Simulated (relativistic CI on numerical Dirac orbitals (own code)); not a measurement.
## Electric-dipole lines of Cm77+

Method of calculation: Dirac-Coulomb-Breit CI, orbitals from a KLI potential per configuration, model QED, unscaled Slater integrals (own radial code, finite nucleus).

Configurations in the expansion (outside the closed core [Ne]): 3s²3p⁶3d, 3s²3p⁵3d², 3s3p⁶3d², 3s²3p⁶4s, 3s²3p⁶4p, 3s²3p⁶4d, 3s²3p⁵3d4s, 3s²3p⁶4f, 3s²3p⁵3d4p, 3s²3p⁵3d4d, 3s²3p⁵3d4f, 3s3p⁶3d4s, 3s²3p⁶5s, 3s3p⁶3d4p, 3p⁶3d²4p, 3s²3p⁶5p, 3s²3p⁶5d, 3s3p⁶3d4d, 3s²3p⁶5f, 3s²3p⁶5g, 3s3p⁶3d4f, 3p⁶3d³, 3p⁵3d⁴, 3p⁵3d³4s, 3p⁶3d²4s, 3p⁵3d²4s², 3p⁶3d²4d, 3p⁵3d³4d, 3p⁵3d²4s4d. Double excitations out of closed p, d and f shells are left out; levels of such configurations are missing from the list, as are those of other unlisted configurations, and high levels can miss mixing partners. These lack a partner that the ground configuration has and come out too high: 3s²3p⁵3d4p, 3s²3p⁵3d4f.

| λ vac (nm) | Lower | Upper | A (s⁻¹) | log gf | S velocity/length |
| --- | --- | --- | --- | --- | --- |
| 0.24255 | 3s²3p⁶3d ²D5/2 [2] | 3s²3p⁵3d4d ²F°7/2 [340] | 4.30e+14 | 0.48 | 0.97 |
| 0.24258 | 3s²3p⁶3d ²D3/2 [1] | 3s²3p⁵3d4d ²F°5/2 [240] | 5.36e+14 | 0.45 | 0.97 |
| 0.25338 | 3s²3p⁵3d² ⁴D°3/2 [3] | 3s²3p⁵3d4f ⁴F5/2 [290] | 4.69e+14 | 0.43 | 0.97 |
| 0.25339 | 3s²3p⁶3d ²D3/2 [1] | 3s²3p⁶4f ²F°5/2 [187] | 6.04e+14 | 0.54 | 0.99 |
| 0.25347 | 3s²3p⁵3d² ⁴F°5/2 [5] | 3s²3p⁵3d4f ⁴G7/2 [296] | 7.62e+14 | 0.77 | 0.98 |
| 0.25364 | 3s²3p⁵3d² ²G°7/2 [6] | 3s²3p⁵3d4f ²H9/2 [294] | 9.70e+14 | 0.97 | 0.99 |
| 0.25370 | 3s²3p⁵3d² ⁴D°1/2 [4] | 3s²3p⁵3d4f ⁴F3/2 [291] | 8.00e+14 | 0.49 | 0.97 |
| 0.25374 | 3s²3p⁵3d² ⁴G°9/2 [9] | 3s²3p⁵3d4f ²H11/2 [361] | 4.86e+14 | 0.75 | 0.99 |
| 0.25402 | 3s²3p⁵3d² ²G°7/2 [14] | 3s²3p⁵3d4f ²H9/2 [367] | 4.99e+14 | 0.68 | 0.99 |
| 0.25416 | 3s²3p⁵3d² ²G°9/2 [18] | 3s²3p⁵3d4f ²H11/2 [378] | 5.53e+14 | 0.81 | 0.98 |
| 0.25422 | 3s²3p⁵3d² ²H°11/2 [13] | 3s²3p⁵3d4f ²I13/2 [364] | 7.01e+14 | 0.98 | 0.99 |
| 0.25484 | 3s²3p⁵3d² ²P°3/2 [7] | 3s²3p⁵3d4f ²D5/2 [302] | 5.78e+14 | 0.53 | 1.00 |
| 0.26459 | 3s²3p⁵3d² ⁴G°11/2 [23] | 3s²3p⁵3d4f ⁴H13/2 [389] | 7.15e+14 | 1.02 | 0.99 |
| 0.26483 | 3s²3p⁵3d² ⁴F°9/2 [25] | 3s²3p⁵3d4f ²H11/2 [390] | 1.03e+15 | 1.11 | 0.98 |
| 0.26523 | 3s²3p⁶3d ²D5/2 [2] | 3s²3p⁶4f ²F°7/2 [195] | 6.29e+14 | 0.72 | 0.99 |
| 0.26554 | 3s²3p⁵3d² ⁴G°9/2 [9] | 3s²3p⁵3d4f ²H11/2 [307] | 5.18e+14 | 0.82 | 0.99 |
| 0.26580 | 3s²3p⁵3d² ⁴F°7/2 [10] | 3s²3p⁵3d4f ⁴F9/2 [308] | 4.83e+14 | 0.71 | 0.99 |
| 0.26589 | 3s²3p⁵3d² ⁴D°5/2 [8] | 3s²3p⁵3d4f ⁴D7/2 [303] | 5.52e+14 | 0.67 | 0.98 |
| 0.26610 | 3s²3p⁵3d² ²H°11/2 [13] | 3s²3p⁵3d4f ²I13/2 [311] | 5.10e+14 | 0.88 | 0.99 |
| 0.26656 | 3s²3p⁵3d² ²G°9/2 [18] | 3s²3p⁵3d4f ²H11/2 [320] | 4.82e+14 | 0.79 | 0.98 |

Terms are leading LS components. Brackets give the number of a level in order of energy, since labels repeat. The list gives strong lines, with weight on those to low levels, among the lowest 400 of 2758 levels, so that lines to higher ones, which can be the strongest, are missing. Levels whose partners in the same complex of configurations lie outside the list can be far off, and so can their lines. Rates are taken at the computed energies, electric ones in the length gauge. A velocity-to-length ratio far from 1 marks an uncertain rate.

At this charge energies of transitions that change n are usually good to better than 1 %, and those within a shell (Δn = 0) to a few per cent.

LS names give the leading component of a level, which can be under half, so a name can repeat, a term be missing and a line seem to break the LS rules.

Timing: the run behind this took 3.1 s (wall time) on one thread of Intel Xeon Platinum 8488C (Sapphire Rapids). The host was shared, so the time is rough.
